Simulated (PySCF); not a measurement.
H4F2OSi2 (SMILES O[Si](F)(F)[SiH3]), singlet, at a GFN2-xTB geometry, with bond 6-1 at 1.4 times its length.

Here is a job for PySCF.
```python
from pyscf import gto, scf, mcscf
import numpy

mol = gto.Mole()
mol.atom = '''
    O    -0.78925999    0.81095077   -1.36203942
    Si   -0.35781682   -0.06572688   -0.08539671
    F    -0.74336833   -1.59853305   -0.38462310
    F    -1.42529929    0.20765253    1.08649939
    Si    1.82324342    0.34619478    0.42082349
    H    -2.01761268    0.78019549   -1.89370686
    H     2.02891960    1.75634343    0.76517673
    H     2.25437275   -0.46040458    1.56814923
    H     2.69947856    0.01884650   -0.70807027
'''
mol.basis = 'sto-3g'
mol.verbose = 4
mol.build()

mf = scf.RHF(mol)
mf.kernel()
mc = mcscf.CASCI(mf, 3, 2)
mc.fix_spin_(ss=0.0)
mc.kernel()
occ = numpy.linalg.eigvalsh(mc.fcisolver.make_rdm1(mc.ci, mc.ncas, mc.nelecas))[::-1]
ss = mc.fcisolver.spin_square(mc.ci, mc.ncas, mc.nelecas)[0]
print('natural occupations', occ.round(4), ' <S^2>', round(ss, 4))
```

### Question
What is the computed number of basis functions (CASCI(2,3)/STO-3G (PySCF))?

### Answer
37

### Question
Predict the SCF-reference dipole moment from CASCI(2,3)/STO-3G.

### Answer
1.07 D

### Question
What is the computed natural occupations of the active orbitals (CASCI(2,3)/STO-3G)?

### Answer
1.99, 0.01, 0.00

### Question
Give the SCF-reference HOMO-LUMO gap at the level CASCI(2,3)/STO-3G.

### Answer
17.26 eV

### Question
Estimate the total energy that CASCI(2,3)/STO-3G returns for this input.

### Answer
-843.437751 Ha

### Question
What is the computed SCF-reference Mulliken (on the basis functions themselves) charges in atom order (CASCI(2,3)/STO-3G)?

### Answer
O1 -0.44, Si2 1.02, F3 -0.35, F4 -0.35, Si5 0.46, H6 0.09, H7 -0.14, H8 -0.14, H9 -0.14
